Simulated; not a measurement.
U II, 91 electrons, occupied as [Rn] 5f3 7s2 (the NIST ground configuration).

Method: Dirac Kohn-Sham, PBE, spin-unpolarised, spherical densities, point nucleus; open shells are shared between the two j in proportion to 2j + 1; computed with a radial shooting solver on a logarithmic mesh with Libxc functionals.

Energy parts (eV):
total: -764168.48
kinetic: 937912.67
electron-nucleus: -1973382.57
Hartree: 284320.78
exchange-correlation: -13019.37

Orbitals (lengths in bohr, moments of r in powers of bohr; <r^-3> diverges for s and p1/2; r(max) is where P^2 peaks):
\begin{tabular}{lrrrrrr}
orbital & occ. & eigenvalue (eV) & <1/r> & r(max) & <r> & <r^-3> \\ \hline
1s1/2 & 2 & -115842.6 & 123.1 & 0.008110 & 0.01364 & - \\
2s1/2 & 2 & -21639.46 & 31.09 & 0.04851 & 0.05649 & - \\
2p1/2 & 2 & -20860.30 & 30.97 & 0.03464 & 0.04576 & - \\
2p3/2 & 4 & -17030.46 & 22.79 & 0.04358 & 0.05599 & 35330 \\
3s1/2 & 2 & -5467.444 & 11.30 & 0.1369 & 0.1471 & - \\
3p1/2 & 2 & -5114.672 & 11.19 & 0.1268 & 0.1382 & - \\
3p3/2 & 4 & -4232.183 & 9.030 & 0.1446 & 0.1566 & 8762 \\
3d3/2 & 4 & -3676.177 & 8.933 & 0.1112 & 0.1351 & 1559 \\
3d5/2 & 6 & -3497.258 & 8.498 & 0.1159 & 0.1405 & 1200 \\
4s1/2 & 2 & -1398.450 & 4.841 & 0.3049 & 0.3199 & - \\
4p1/2 & 2 & -1239.761 & 4.725 & 0.3009 & 0.3183 & - \\
4p3/2 & 4 & -1009.711 & 3.983 & 0.3354 & 0.3548 & 2310 \\
4d3/2 & 4 & -757.7578 & 3.802 & 0.3232 & 0.3517 & 385.4 \\
4d5/2 & 6 & -715.4785 & 3.649 & 0.3331 & 0.3626 & 288.7 \\
4f5/2 & 6 & -384.4532 & 3.382 & 0.2835 & 0.3521 & 71.15 \\
4f7/2 & 8 & -373.4407 & 3.325 & 0.2878 & 0.3575 & 66.59 \\
5s1/2 & 2 & -316.1415 & 2.145 & 0.6341 & 0.6677 & - \\
5p1/2 & 2 & -254.6808 & 2.031 & 0.6529 & 0.6950 & - \\
5p3/2 & 4 & -200.3316 & 1.756 & 0.7247 & 0.7741 & 543.6 \\
5d3/2 & 4 & -110.6426 & 1.533 & 0.7840 & 0.8683 & 74.72 \\
5d5/2 & 6 & -102.5918 & 1.476 & 0.8076 & 0.8965 & 55.18 \\
5f5/2 & 1.28571 & -11.0000 & 0.9311 & 1.053 & 1.442 & 5.818 \\
5f7/2 & 1.71429 & -10.1526 & 0.9055 & 1.074 & 1.486 & 5.277 \\
6s1/2 & 2 & -55.0101 & 0.9051 & 1.351 & 1.472 & - \\
6p1/2 & 2 & -37.2501 & 0.8010 & 1.475 & 1.644 & - \\
6p3/2 & 4 & -28.2776 & 0.6875 & 1.667 & 1.876 & 86.21 \\
7s1/2 & 2 & -9.9107 & 0.3406 & 3.304 & 3.695 & - \\
\end{tabular}

The highest occupied level is 7s1/2 at -9.911 eV. For comparison, the ionisation energy in NIST's Atomic Spectra Database is 11.6 eV (measured). In exact Kohn-Sham theory the highest level is minus the ionisation energy, but local and semilocal functionals leave it too shallow, through self-interaction and a potential that decays too fast; potentials with the right tail come closer.

Beside tabulated values, note that spin-unpolarised runs miss the spin-polarisation part of the exchange energy of open shells.

Cost: the calculation behind this took 0.23 s of wall time on one thread (processor not recorded).
